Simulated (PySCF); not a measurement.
Series: icosahedral heteroboranes. All species are isolated molecules in the gas phase. Each species was relaxed from one start; no search for lower structures was made at this level. In the def2 sets, heavy atoms carry core potentials.

All values below come from ωB97X-D3(BJ)/def2-SVPD // PBE0-D3(BJ)/def2-SVP run with PySCF 2.14.0. All candidates: neutral, multiplicity 1. Delta-SCF ions had no search for a lower state. 

| Item | Result |
|---|---|
| vertical electron affinity (Delta-SCF) | 0.48 eV |
| vertical ionisation energy (Delta-SCF) | 10.68 eV |
| dipole moment | 4.06 D |

Question: Say which member has these values.
A) para-Si2B10H12
B) ortho-As2B10H10
C) TeB11H11
D) SeB11H11

Answer: B, ortho-As2B10H10. The others give para-Si2B10H12: -0.95 eV, 10.85 eV, 0.00 D; TeB11H11: 0.98 eV, 10.80 eV, 5.88 D; SeB11H11: 0.37 eV, 11.08 eV, 4.36 D
